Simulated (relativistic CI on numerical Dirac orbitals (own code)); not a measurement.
Radial parameters of Rg CIX

Computed by Dirac-Coulomb-Breit CI, orbitals from a KLI potential per configuration, a model potential for QED, unscaled Slater integrals (own radial code, finite nucleus).

Slater integrals F^k, G^k are unscaled and averaged over j, outside the closed core 1s2; ζ comes from projecting the Hamiltonian with its Breit term on Σ l·s of the shell.

- 2p: ζ(2p) = 5.9828e+07 cm⁻¹; <r>(2p) = 0.03867, <r^2>(2p) = 0.001887 (bohr units).
- 3p: ζ(3p) = 1.7888e+07 cm⁻¹; <r>(3p) = 0.1001, <r^2>(3p) = 0.01184 (bohr units).
- 3d: ζ(3d) = 2.2884e+06 cm⁻¹; <r>(3d) = 0.09123, <r^2>(3d) = 0.009595 (bohr units).

Averages of the first 10 configurations, taken without configuration mixing, which lowers the lowest level and can move excited configurations by several eV; other configurations of the list can lie among them:

```
Configuration  Parity  States  Average energy above the lowest level (eV)
           2s    even       2                                         0.4
           2p     odd       6                                      7717.5
           3s    even       2                                     31183.3
           3p     odd       6                                     33466.2
           3d    even      10                                     35005.2
           4s    even       2                                     41527.7
           4p     odd       6                                     42467.6
           4d    even      10                                     43110.2
           4f     odd      14                                     43311.3
           5s    even       2                                     46097.1
```

The calculation behind this needed 0.59 s of wall time on one thread (processor not recorded).
